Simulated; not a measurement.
Reaction (isomerisation): `FC[SiH]1C[SiH2]1` → `F[Si]1([SiH3])CC1`

Calculated with an electronic-structure code (gas phase, PBE0-D4/def2-TZVP geometries, no zero-point term in ΔE). CCSD(T)/CBS adds triple-zeta CCSD(T) − MP2 to the extrapolated MP2 energy (def2 sets, frozen cores). Functionals use def2-TZVPP. HSE06 is defined as in plane-wave codes. Each species was taken in one conformer, which may not be the lowest. Close contacts that the SMILES don't draw, and that count in the energies: H···Si 1.63 Å in `FC[SiH]1C[SiH2]1`.

`FC[SiH]1C[SiH2]1`:

Cartesian coordinates in Å:
```
F -2.398 0.475 -1.089
C -1.196 -0.223 -1.154
Si 0.125 0.702 -0.173
C 0.443 0.203 1.552
Si 1.977 -0.714 0.744
H -0.918 -0.330 -2.207
H -1.345 -1.223 -0.736
H 0.218 2.134 -0.543
H 0.720 0.995 2.243
H -0.302 -0.464 1.979
H 1.091 -1.780 0.094
H 1.586 0.224 -0.710
```

`F[Si]1([SiH3])CC1`:

```xyz
12

F     1.416    1.807    0.113
Si    0.428    0.545    0.035
Si    0.718   -0.928    1.802
C    -0.118    0.014   -1.634
C    -1.182    0.797   -0.807
H     2.097   -1.479    1.819
H    -0.255   -2.033    1.594
H     0.442   -0.264    3.103
H     0.275    0.539   -2.500
H    -0.334   -1.028   -1.843
H    -2.063    0.243   -0.500
H    -1.424    1.788   -1.181
```

**Question.** Is it downhill or uphill in electronic energy at CCSD(T)/CBS, and by how much? (Estimate.)

**Answer.** Computed: Downhill: ΔE = -2.35 eV.

**Question.** What do these levels give: PBE-D4, PBE0-D4, CAM-B3LYP-D4, ωB97X-V, PBE-QIDH, HSE06, CCSD/def2-SVP, CCSD(T)/def2-SVP, HF/def2-TZVPP, SCS-MP2/def2-TZVPP, MP2/def2-QZVPP, MP2/CBS(def2)? (Best estimate.)

**Answer.** The program gave: PBE-D4 -2.12, PBE0-D4 -2.24, CAM-B3LYP-D4 -2.36, ωB97X-V -2.38, PBE-QIDH -2.38, HSE06 -2.25, CCSD/def2-SVP -2.21, CCSD(T)/def2-SVP -2.18, HF/def2-TZVPP -2.58, SCS-MP2/def2-TZVPP -2.44, MP2/def2-QZVPP -2.48, MP2/CBS(def2) -2.48 eV.

Largest T1 diagnostic among the species: 0.014.

From r2SCAN to r2SCAN0 (25 % exact exchange), in def2-TZVPP and without D4, ΔE moves by −0.04 eV. Leaving LDA and LC-ωPBE aside and taking each functional with its dispersion term where it has one, the values, not all of them listed here, spread over 0.30 eV, from BHLYP-D4 to revPBE-D4. LDA lies +0.08 eV from PBE without D4. The D4 term adds +0.04 eV with B3LYP and +0.02 eV with PBE0; it sums over pairs of atoms, weighted by their polarisabilities, and B3LYP, whose exchange is more repulsive, gets the larger term.

B3LYP here is the variant with VWN-RPA as its local correlation; programs differ in this.

Wall-clock times of runs on species here (12 atoms): revPBE-D4/def2-TZVPP single point (2 runs), 2.7 to 3 s each; LC-wPBE/def2-TZVPP single point (2 runs), 3.2 to 3.4 s each; CAM-B3LYP-D4/def2-TZVPP single point (2 runs), 4.4 to 5 s each; CCSD(T)/def2-SVP single point (2 runs), 6 to 7 s each; PBE0-D4/def2-TZVP relaxation (2 runs), 42 s each; CCSD(T)/def2-TZVPP single point (2 runs), 3.5 to 4 min each. They ran on 4 threads of Arm Neoverse V1 or Arm Neoverse V2. The hosts were shared with other jobs. The program was a development build.
